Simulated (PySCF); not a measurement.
Geometry (Å), atoms numbered from 1 in this order:
```xyz
20

Al    0.3242    1.3464   -0.3058
C    -0.2541    1.9893   -2.0463
C     1.3042    2.2913    1.0819
F    -1.0385    0.3652    0.4770
Al   -0.3460   -1.3443    0.3104
C    -1.3344   -2.3053   -1.0601
C     0.2569   -1.9717    2.0485
F     1.0119   -0.3646   -0.4836
H    -0.8897    1.2532   -2.5650
H    -0.8311    2.9255   -1.9654
H     0.6060    2.2013   -2.7036
H     1.4615    1.6607    1.9722
H     2.2976    2.6171    0.7305
H     0.7701    3.1984    1.4109
H    -1.4207   -1.7176   -1.9887
H    -2.3581   -2.5459   -0.7274
H    -0.8504   -3.2618   -1.3189
H     0.6847   -1.1560    2.6539
H     1.0340   -2.7481    1.9479
H    -0.5657   -2.4190    2.6308
```

Geometry: PBE0-D3(BJ)/def2-SVP; GIAO shifts from PySCF 2.14, gas phase, non-relativistic, averaged over equivalent atoms.

At B3LYP/pcSseg-1 (pcSseg-2 on Al) (248 basis functions):
```csv
atoms,δ (ppm)
Al1/Al5,190.0
C2/C3/C6/C7,-13.4
F4/F8,-156.4
H9/H10/H11/H12/H13/H14/H15/H16/H17/H18/H19/H20,-0.46
```

Shifts are taken against calculated references (same method and geometry level): 27Al (σref 571.15) vs [Al(H2O)6]3+; 13C (σref 179.24), 1H (σref 31.38) vs TMS; 19F (σref 171.94) vs CFCl3.

What do these become at PBE/pcSseg-1 (pcSseg-2 on Al)?

Results:


```csv
atoms,δ at PBE/pcSseg-1 (pcSseg-2 on Al),change
Al1/Al5,189.3,-0.7
C2/C3/C6/C7,-13.2,+0.2
F4/F8,-168.8,-12.4
H9/H10/H11/H12/H13/H14/H15/H16/H17/H18/H19/H20,-0.46,+0.00
```

Referencing at the same level of theory: 27Al (σref 560.82) against [Al(H2O)6]3+; 13C (σref 180.03), 1H (σref 31.20) vs TMS; 19F (σref 144.73) vs CFCl3.

The largest change is at F4/F8 (fluorine bonded to 2 Al). Cost: 248 basis functions.

Unscaled 19F shifts against computed CFCl3 carry errors that often reach 10 to 50 ppm.

Wall times with 20 atoms in the input: B3LYP/pcSseg-1 Al:pcSseg-2 NMR shielding, 22 s; PBE/pcSseg-1 Al:pcSseg-2 NMR shielding, 27 s. They ran on 2 threads of Intel Xeon 6975P-C. The times give a sense of scale, and aren't a controlled comparison. The hosts were shared with other jobs, which can slow a run.
